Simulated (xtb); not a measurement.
xtb input (GFN-FF):

```bash
xtb mol.xyz --gfnff --opt tight --chrg 0 --uhf 0
```
mol.xyz:
```
4

Ca     0.16818963     0.03966886     0.10784314
F      0.89604762     0.79497334    -1.62098023
O     -1.19157903    -0.83678527     1.32656272
H     -1.89558885    -1.25385498     1.81945753
```

Output:

```
           -------------------------------------------------
          |                Calculation Setup                |
           -------------------------------------------------

          ==================== Thresholds ====================
          CN  :   150.00000
          rep :   500.00000
          disp:  2500.00000
          HB1 :   250.00000
          HB2 :   450.00000

          Pauling EN used:
          Z : 1  EN :  2.20
          Z : 8  EN :  3.44
          Z : 9  EN :  3.98
          Z :20  EN :  1.00
          electric field strengths (au): 0.000

           -------------------------------------------------
          |           Force Field Initialization            |
           -------------------------------------------------

          distances ...
          ----------------------------------------
          generating topology and atomic info file ...
          pair mat ...
          computing topology distances matrix with Floyd-Warshall algo ...
          making topology EEQ charges ...
          #fragments for EEQ constrain: 1
          ----------------------------------------
          generating topology and atomic info file ...
          pair mat ...
          computing topology distances matrix with Floyd-Warshall algo ...
          making topology EEQ charges ...
          #fragments for EEQ constrain: 1
          rings ...
          # BATM   2
          # H in HB   1
          doing iterative Hueckel for 2 subsystem(s) ...

  atom   neighbors  erfCN metchar sp-hybrid imet pi  qest     coordinates
    1  Ca      2    1.94   0.06         1    1    0   0.450    0.317832    0.074963    0.203794
    2  F       1    0.98   0.00         0    0    0  -0.283    1.693285    1.502282   -3.063209
    3  O       2    1.92   0.00         3    0    0  -0.421   -2.251758   -1.581295    2.506840
    4  H       1    0.99   0.01         0    0    0   0.254   -3.582144   -2.369443    3.438276

          #atoms :   4
          #bonds :   3
          #angl  :   2
          #tors  :   0
          #nmol  :   1
          #optfrag :   1
           -------------------------------------------------
          |                   G F N - F F                   |
          |          A general generic force-field          |
          |                  Version 1.0.3                  |
           -------------------------------------------------
          Number of HB bonds (bound hydrogen)     0
          Number of HB bonds (unbound hydrogen)   6
          Number of XB bonds                      0
[...]
   *** GEOMETRY OPTIMIZATION CONVERGED AFTER 15 ITERATIONS ***

------------------------------------------------------------------------
 total energy gain   :        -0.0008124 Eh       -0.5098 kcal/mol
 total RMSD          :         0.4182466 a0        0.2213 Å
 total power (kW/mol):        -0.1421944 (step) -771.4352 (real)
------------------------------------------------------------------------

 ANCopt (total)                0 d,  0 h,  0 min,  0.003 sec
 optimizer setup                ...        0 min,  0.000 sec (  4.811%)
 model hessian                  ...        0 min,  0.000 sec ( 10.431%)
 ANC generation                 ...        0 min,  0.000 sec (  6.892%)
 coordinate transformation      ...        0 min,  0.000 sec (  2.273%)
 single point calculation       ...        0 min,  0.001 sec ( 23.040%)
 optimization log               ...        0 min,  0.000 sec ( 16.529%)
 hessian update                 ...        0 min,  0.000 sec (  1.543%)
 rational function              ...        0 min,  0.000 sec ( 15.985%)

================
 final structure:
================
4
 xtb: 6.7.1
Ca          -0.06647132817456        0.00608332501561       -0.12448285162966
F            1.08638223579817        0.84689747760808       -1.52539165849578
O           -1.24012236234705       -0.85004499475416        1.30224713128874
H           -1.80271917527655       -1.25893385786953        1.98051053883669

 Bond Distances (Angstroems)
 ---------------------------
Ca1-F2=1.9996        Ca1-O3=2.0362        F2-Ca1=1.9996        O3-Ca1=2.0362        O3-H4=0.9715         H4-O3=0.9715
 O  H  Rav=0.9715 sigma=0.0000  Rmin=0.9715  Rmax=0.9715     1
 Ca O  Rav=2.0362 sigma=0.0000  Rmin=2.0362  Rmax=2.0362     1
 Ca F  Rav=1.9996 sigma=0.0000  Rmin=1.9996  Rmax=1.9996     1

 selected bond angles (degree)
 --------------------
O3-Ca1-F2=179.99               H4-O3-Ca1=179.79

 selected dihedral angles (degree)
 ---------------------------------
H4-O3-Ca1-F2=180.00
           -------------------------------------------------
          |                Final Singlepoint                |
           -------------------------------------------------
         :::::::::::::::::::::::::::::::::::::::::::::::::::::
         ::                     SUMMARY                     ::
         :::::::::::::::::::::::::::::::::::::::::::::::::::::
         :: total energy              -0.441529898209 Eh    ::
         :: gradient norm              0.000215449497 Eh/a0 ::
         ::.................................................::
         :: bond energy               -0.262006952571 Eh    ::
         :: angle energy               0.000000024408 Eh    ::
         :: torsion energy             0.000000000000 Eh    ::
         :: repulsion energy           0.014897227930 Eh    ::
         :: electrostat energy        -0.193768167180 Eh    ::
         :: dispersion energy         -0.000656144050 Eh    ::
         :: HB energy                  0.000000000000 Eh    ::
         :: XB energy                  0.000000000000 Eh    ::
         :: bonded atm energy          0.000004113253 Eh    ::
         :: external energy            0.000000000000 Eh    ::
         :: add. restraining           0.000000000000 Eh    ::
         :: total charge              -0.000000000000 e     ::
         :::::::::::::::::::::::::::::::::::::::::::::::::::::

           -------------------------------------------------
          |                Property Printout                |
           -------------------------------------------------

molecular dipole:
                 x           y           z       tot (Debye)
 q only:       -0.595      -0.433       0.720       2.616
           -------------------------------------------------
          |                Geometry Summary                 |
           -------------------------------------------------

      molecular mass/u    :       76.0837713
   center of mass at/Å    :       -0.0484041       0.0192467      -0.1463862
  moments of inertia/u·Å² :        0.1155092E-04   0.1513430E+03   0.1513430E+03
rotational constants/cm⁻¹ :        0.1459418E+07   0.1113870E+00   0.1113870E+00

 * 3 selected distances

     #   Z          #   Z                                           value/Å
     1  20 Ca       2   9 F                                       1.9996465
     1  20 Ca       3   8 O                                       2.0361659 (max)
     3   8 O        4   1 H                                       0.9714663 (min)

 * 3 distinct bonds (by element types)

   Z      Z             #   av. dist./Å        max./Å        min./Å
   1 H    8 O           1     0.9714663     0.9714663     0.9714663
   8 O   20 Ca          1     2.0361659     2.0361659     2.0361659
   9 F   20 Ca          1     1.9996465     1.9996465     1.9996465

optimized geometry written to: xtbopt.xyz

           -------------------------------------------------
          | TOTAL ENERGY               -0.441529898209 Eh   |
          | GRADIENT NORM               0.000215449497 Eh/α |
           -------------------------------------------------
########################################################################
[WARNING] Runtime exception occurred
-1- gfnff_setup: Could not read topology file.
########################################################################

------------------------------------------------------------------------
------------------------------------------------------------------------
Note: The following floating-point exceptions are signalling: IEEE_UNDERFLOW_FLAG IEEE_DENORMAL
normal termination of xtb
 total:
 SCF:
 ANC optimizer:
```
